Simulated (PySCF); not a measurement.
All values below come from TPSSh-D3(BJ)/def2-TZVP // TPSS-D3(BJ)/def2-SVP (PySCF 2.14.0). Gas-phase values, no solvent. 

Reference species: [Cu(CNH)(H)] (neutral, multiplicity 1).

The mean distance from the central atom to its bonded neighbours is 1.680 Å. The HOMO comes out as -5.75 eV and the charge on the central atom (Mulliken) comes out as -0.30 e.

Changed species: [Cu(CO)(CN)] (L = CO, X = CN; the reference has L = CNH, X = H).

### Question
Give the shifts of the mean distance from the central atom to its bonded neighbours, HOMO and charge on the central atom (Mulliken).

### Answer
the mean distance from the central atom to its bonded neighbours increases by 0.162 Å, to 1.842 Å; the HOMO drops by 2.07 eV, to -7.82 eV; the charge on the central atom (Mulliken) increases by 0.26 e, to -0.04 e.
